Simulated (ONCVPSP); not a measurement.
thorium: ONCV pseudisation with PBEsol, scalar-relativistic reference atom.

The input file (ONCVPSP 4.0.1):

```
# ATOM AND REFERENCE CONFIGURATION
# atsym  z   nc   nv     iexc    psfile
  Th 90.00   15    2  -116133      upf
#
#   n    l    f
    1    0    2.00
    2    0    2.00
    2    1    6.00
    3    0    2.00
    3    1    6.00
    3    2   10.00
    4    0    2.00
    4    1    6.00
    4    2   10.00
    4    3   14.00
    5    0    2.00
    5    1    6.00
    5    2   10.00
    6    0    2.00
    6    1    6.00
    6    2    2.00
    7    0    1.50
#
# PSEUDOPOTENTIAL AND OPTIMIZATION
# lmax
    3
#
#   l,   rc,      ep,       ncon, nbas, qcut
    0    2.80    0.00    4    8    2.30
    1    2.50    0.29    4    8    3.00
    2    2.90    0.00    4    8    3.40
    3    2.45    0.03    5    8    4.70
#
# LOCAL POTENTIAL
# lloc, lpopt,  rc(5),   dvloc0
    4    5    1.80    0.00
#
# VANDERBILT-KLEINMAN-BYLANDER PROJECTORs
# l, nproj, debl
    0    2    0.90
    1    2    3.40
    2    1    1.40
    3    2    0.80
#
# MODEL CORE CHARGE
# icmod, fcfact, rcfact
    0    0.00    0.00
#
# LOG DERIVATIVE ANALYSIS
# epsh1, epsh2, depsh
   -2.00    5.00    0.02
#
# OUTPUT GRID
# rlmax, drl
    6.00    0.01
#
# TEST CONFIGURATIONS
# ncnf
    4
# nvcnf
#   n    l    f
    2
    6    2    2.00
    7    0    2.00
#
    2
    6    2    2.00
    7    0    1.00
#
    2
    6    2    2.00
    7    0    0.00
#
    3
    6    2    2.00
    7    0    1.00
    7    1    1.00
#
```

Command:

```bash
oncvpsp.x < Th.dat > Th.out
```

The program printed (shortened: citation, most of the input echo, consistency checks and plot data are left out):

```
ONCVPSP  (Optimized Norm-Conservinng Vanderbilt PSeudopotential)
scalar-relativistic version 4.0.1

#   n    l    f        energy (Ha)
    1    0    2.00    -4.0435618E+03
    2    0    2.00    -7.4990625E+02
    2    1    6.00    -6.2732381E+02
    3    0    2.00    -1.8802401E+02
    3    1    6.00    -1.5381856E+02
    3    2   10.00    -1.2321247E+02
    4    0    2.00    -4.7340211E+01
    4    1    6.00    -3.6161862E+01
    4    2   10.00    -2.4597542E+01
    4    3   14.00    -1.2213241E+01
    5    0    2.00    -1.0515361E+01
    5    1    6.00    -7.1070904E+00
    5    2   10.00    -3.4459567E+00
    6    0    2.00    -1.7952098E+00
    6    1    6.00    -9.6431554E-01
    6    2    2.00    -2.1310669E-01
    7    0    1.50    -2.5399292E-01

Reference configufation results
  iterations    22
  all-electron total energy (Ha)   -2.64409442D+04

Begin loop to  construct optimized pseudo wave functions
and semi-local pseudopoentials for all angular momenta

   Wellstate for l =  0  n =  8
     eigenvalue =   0.6460
     asymptotic potential =   1.1460
     half-point radius =  4.8832

Calculating optimized projector #   1

 for l=   0

    Fraction of norm inside rc  0.171810
    Optimizing pswf for qcut=   2.30 a_B^-1,  ecut=   2.65 Ha

optimize: ERROR ps0norm > uunorm, code will stop
```

The run stopped because the continuity conditions at rc already need more norm inside rc than the all-electron wave has, so norm conservation cannot be met.

The run took about 0.33 s on one core of a shared server CPU.
